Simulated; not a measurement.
Gas-phase reaction in SMILES: C[SiH](Cl)O[SiH3] + H+ → C[Si@H](Cl)[OH+][SiH3]
Structures are relaxed separately at B3LYP-D3(BJ)/def2-TZVP, one conformer each, not searched for the lowest.

Property: proton affinity (electronic energy difference), positive where the reaction releases energy, in kcal/mol. Correlated levels leave the core frozen unless marked. No spin-orbit coupling. Non-relativistic. CBS(X,Y): correlation extrapolated as X^-3; Hartree-Fock from the larger set.

```json
[
 {"level": "B3LYP-D3(BJ)/def2-TZVPD", "program": "unnamed code + dftd3", "proton affinity (kcal/mol)": "187.9"},
 {"level": "PBE0-D3(BJ)/def2-TZVP", "program": "unnamed code + dftd3", "proton affinity (kcal/mol)": "187.9"},
 {"level": "HSE06-D4/def2-TZVPD", "program": "unnamed code + dftd4", "proton affinity (kcal/mol)": "[?]"},
 {"level": "B2GP-PLYP-D4/def2-TZVPD", "program": "unnamed code + dftd4", "proton affinity (kcal/mol)": "[?]"},
 {"level": "CCSD/cc-pV(T+d)Z", "program": "unnamed code", "proton affinity (kcal/mol)": "[?]"},
 {"level": "CCSD(T)/CBS(cc-pV(T+d)Z,cc-pV(Q+d)Z)", "program": "unnamed code", "proton affinity (kcal/mol)": "185.8"}
]
```

### Question
Complete the blanks.

### Answer

- HSE06-D4/def2-TZVPD, proton affinity (kcal/mol): 187.0
- B2GP-PLYP-D4/def2-TZVPD, proton affinity (kcal/mol): 184.8
- CCSD/cc-pV(T+d)Z, proton affinity (kcal/mol): 188.1
